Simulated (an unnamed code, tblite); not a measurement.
Forces on La(3-CNacac)3 (C18H18LaN3O6) at its PBE-D4/def2-SVP geometry. Charge 0, multiplicity 1.

In the def2 sets La takes a core potential; there is no spin–orbit coupling. The xTB rows come from tblite. Single mean-field runs in def2-TZVP are fitted with def2-universal-jkfit.

GFN2-xTB (tblite), largest force 3.32 eV/Å:

```xyz
46
positions Å, forces eV/Å
La   -0.001   -0.003   -0.004    0.000    0.003    0.005
O     0.884   -2.041   -0.975    0.253   -0.336    0.256
C     1.584   -3.055   -0.657   -0.162    0.528    0.468
C     1.849   -4.094   -1.719    0.205   -0.415   -0.135
C     2.127   -3.253    0.660    0.141   -0.216    0.040
C     2.897   -4.430    0.901    1.263   -1.936    0.414
N     3.532   -5.400    1.102   -1.788    2.736   -0.573
C     1.938   -2.332    1.748   -0.316    0.208   -0.615
C     2.558   -2.646    3.087    0.255   -0.297    0.281
O     1.269   -1.255    1.639    0.241   -0.422   -0.107
H     2.940   -4.220   -1.878   -0.610    0.151    0.085
H     1.469   -5.086   -1.399    0.145    0.599   -0.162
H     1.365   -3.791   -2.664    0.253   -0.152    0.509
H     3.658   -2.756    2.992   -0.620    0.131    0.013
H     2.320   -1.842    3.806    0.122   -0.423   -0.391
H     2.186   -3.618    3.471    0.138    0.575   -0.233
O    -1.989   -0.110   -1.389   -0.459    0.007    0.180
C    -3.256   -0.165   -1.283    0.442    0.023    0.574
C    -4.071   -0.213   -2.551   -0.429   -0.025   -0.220
C    -3.938   -0.184   -0.017   -0.261   -0.015   -0.006
C    -5.364   -0.248   -0.021   -2.346   -0.096    0.006
N    -6.539   -0.298   -0.022    3.314    0.141    0.000
C    -3.265   -0.144    1.253    0.448    0.017   -0.565
C    -4.088   -0.171    2.517   -0.431   -0.012    0.215
O    -1.999   -0.086    1.368   -0.458   -0.046   -0.188
H    -4.693   -1.131   -2.581    0.417    0.477    0.036
H    -4.780    0.639   -2.593    0.465   -0.434    0.041
H    -3.398   -0.187   -3.427   -0.350   -0.012    0.475
H    -4.713   -1.087    2.557    0.418    0.475   -0.041
H    -3.422   -0.132    3.397   -0.346   -0.021   -0.475
H    -4.795    0.684    2.541    0.461   -0.437   -0.032
O     1.156    1.370   -1.634    0.198    0.440    0.103
C     1.720    2.506   -1.736   -0.295   -0.241    0.617
C     2.320    2.882   -3.068    0.231    0.320   -0.278
C     1.811    3.438   -0.644    0.119    0.229   -0.047
C     2.469    4.684   -0.875    1.085    2.049   -0.365
N     3.011    5.711   -1.063   -1.531   -2.896    0.526
C     1.278    3.186    0.667   -0.118   -0.537   -0.467
C     1.431    4.242    1.734    0.169    0.429    0.139
O     0.675    2.109    0.978    0.227    0.360   -0.258
H     1.861    3.815   -3.454    0.188   -0.558    0.233
H     3.404    3.095   -2.962   -0.608   -0.192   -0.019
H     2.167    2.061   -3.790    0.078    0.431    0.394
H     0.960    5.194    1.412    0.201   -0.580    0.161
H     0.969    3.892    2.674    0.243    0.177   -0.506
H     2.503    4.473    1.903   -0.594   -0.207   -0.090
```

r2SCAN-D4/def2-TZVP (unnamed code), largest force 1.84 eV/Å:

```
La 0.000 0.004 -0.001
O 0.397 -0.577 0.180
C -0.107 0.233 0.098
C 0.039 -0.172 -0.193
C -0.075 0.114 -0.029
C 0.708 -1.087 0.237
N -0.991 1.518 -0.321
C -0.143 0.157 -0.172
C 0.097 -0.045 0.238
O 0.381 -0.617 0.060
H -0.498 0.076 0.099
H 0.171 0.472 -0.121
H 0.231 -0.131 0.479
H -0.511 0.050 0.013
H 0.107 -0.387 -0.373
H 0.161 0.444 -0.205
O -0.721 -0.029 0.058
C 0.235 0.006 0.146
C -0.130 -0.006 -0.229
C 0.138 0.004 -0.005
C -1.316 -0.051 0.007
N 1.838 0.076 -0.002
C 0.237 0.013 -0.136
C -0.131 -0.001 0.225
O -0.723 -0.034 -0.068
H 0.295 0.419 0.044
H 0.337 -0.389 0.048
H -0.316 -0.011 0.449
H 0.295 0.417 -0.048
H -0.312 -0.019 -0.449
H 0.334 -0.391 -0.041
O 0.319 0.647 -0.061
C -0.124 -0.173 0.178
C 0.097 0.055 -0.237
C -0.064 -0.121 0.016
C 0.610 1.149 -0.200
N -0.850 -1.606 0.289
C -0.098 -0.239 -0.094
C 0.028 0.170 0.195
O 0.348 0.613 -0.178
H 0.198 -0.426 0.205
H -0.507 -0.101 -0.018
H 0.066 0.395 0.375
H 0.215 -0.451 0.119
H 0.223 0.154 -0.476
H -0.489 -0.121 -0.103
```

r2SCAN0-D4/def2-TZVP (unnamed code), largest force 3.12 eV/Å:

```
La 0.000 0.004 0.000
O 0.810 -1.154 0.417
C -0.350 0.647 0.101
C 0.043 -0.166 -0.178
C -0.209 0.319 -0.072
C 1.329 -2.038 0.436
N -1.680 2.573 -0.540
C -0.409 0.523 -0.334
C 0.093 -0.051 0.222
O 0.766 -1.258 0.071
H -0.664 0.116 0.135
H 0.217 0.637 -0.153
H 0.301 -0.165 0.634
H -0.682 0.078 0.006
H 0.135 -0.505 -0.497
H 0.201 0.596 -0.280
O -1.458 -0.057 0.174
C 0.707 0.028 0.235
C -0.130 -0.007 -0.212
C 0.386 0.015 -0.005
C -2.469 -0.101 0.007
N 3.116 0.132 0.000
C 0.709 0.033 -0.222
C -0.131 0.000 0.208
O -1.460 -0.071 -0.189
H 0.405 0.552 0.066
H 0.459 -0.510 0.071
H -0.408 -0.014 0.596
H 0.406 0.549 -0.071
H -0.403 -0.025 -0.597
H 0.456 -0.513 -0.061
O 0.641 1.322 -0.067
C -0.355 -0.562 0.338
C 0.093 0.060 -0.222
C -0.178 -0.338 0.056
C 1.143 2.156 -0.384
N -1.440 -2.722 0.494
C -0.303 -0.674 -0.100
C 0.032 0.165 0.180
O 0.706 1.226 -0.411
H 0.252 -0.573 0.281
H -0.675 -0.145 -0.013
H 0.082 0.514 0.500
H 0.276 -0.610 0.152
H 0.291 0.194 -0.631
H -0.650 -0.177 -0.140
```

Wall time of the runs with 46 atoms in the input: r2SCAN0-D4/def2-TZVP single point in the unnamed code, 14 s on one NVIDIA H100 GPU, with 2 threads; r2SCAN-D4/def2-TZVP single point in the unnamed code, 18 s on one NVIDIA H100 GPU, with 2 threads. They ran on 2 threads of AMD EPYC 7R13, plus one NVIDIA H100 GPU. The times give a sense of scale, and aren't a controlled comparison. The hosts and some GPUs were shared, and the unnamed code was a development build.
